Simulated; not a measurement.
C₂H₆AuClS, charge -1, doublet, at the geometry of the source list (the multiplicity is a formal guess) (core potentials on Au) (a gas-phase anion, which may not be bound at this level); B3LYP/def2-SVP run with an electronic-structure code.

This input is right and runs as meant.

The program was given this input:
Input:
```yaml
crystal:
  periodic: [false, false, false]
  atoms:
    - {symbol: Au, position_ang: [1.61860000, -1.58070000, 0.01030000]}
    - {symbol: Cl, position_ang: [3.69980000, -2.33190000, 0.39400000]}
    - {symbol: C, position_ang: [-0.21670000, 0.79500000, -1.33070000]}
    - {symbol: S, position_ang: [-0.54120000, -0.71430000, -0.36290000]}
    - {symbol: C, position_ang: [-0.95800000, 0.05260000, 1.23660000]}
    - {symbol: H, position_ang: [0.54380000, 1.39440000, -0.84120000]}
    - {symbol: H, position_ang: [-1.14600000, 1.34890000, -1.42720000]}
    - {symbol: H, position_ang: [0.13020000, 0.47760000, -2.30840000]}
    - {symbol: H, position_ang: [-0.14980000, 0.69980000, 1.56060000]}
    - {symbol: H, position_ang: [-1.09920000, -0.75350000, 1.94880000]}
    - {symbol: H, position_ang: [-1.88160000, 0.61220000, 1.12010000]}
basis:
  gaussian:
    orbitals: def2-SVP
hamiltonian:
  xc: b3lyp
total_charge: -1
magnetization: {spin_polarized: true, initial_magnetization: 1}
```

It converges to -1073.72098 Eh.

Edit:
```diff
   xc: b3lyp
-total_charge: -1
 magnetization: {spin_polarized: true, initial_magnetization: 1}
```

Q: What happens when this is run?

A: The charge was left out, so it is taken as 0. The program stops before any SCF cycle: `Error: a molecule whose nuclei and cores have a total charge of 70 cannot have a net charge of 0 together with 1 unpaired electrons`.

Edit:
```diff
 magnetization: {spin_polarized: true, initial_magnetization: 1}
+accuracy: tight
```

Q: Predict the outcome of the edited job.

A: accuracy has a value that isn't offered. The program stops before any SCF cycle: `Error: YAML parse error: error: line 22 column 1: unknown variant 'tight', expected one of low, medium, high`.

Edit:
```diff
 total_charge: -1
-magnetization: {spin_polarized: true, initial_magnetization: 1}
+magnetization: {spin_polarized: true, initial_magnetization: 2}
```

Q: What does the program do after this edit?

A: initial_magnetization was given the multiplicity, not the unpaired electrons. The program stops before any SCF cycle: `Error: a molecule whose nuclei and cores have a total charge of 70 cannot have a net charge of -1 together with 2 unpaired electrons`.

Edit:
```diff
   xc: b3lyp
-total_charge: -1
+total_charge: -1.5
 magnetization: {spin_polarized: true, initial_magnetization: 1}
```

Q: What happens when this is run?

A: The charge isn't a whole number. The program stops before any SCF cycle: `Error: invalid value for 'total_charge': a molecule in open space takes a whole number`.

Edit:
```diff
 crystal:
-  periodic: [false, false, false]
+  periodic: [true, true, true]
   atoms:
```

Q: What happens when this is run?

A: periodic was left true beside a Gaussian basis. The program stops before any SCF cycle: `Error: YAML parse error: error: line 2 column 3: crystal: missing field 'lattice' (a structure is typed as 'lattice' and 'atoms', a molecule's as 'atoms' in Å alone, or read from a run's directory, 'checkpoint')`.
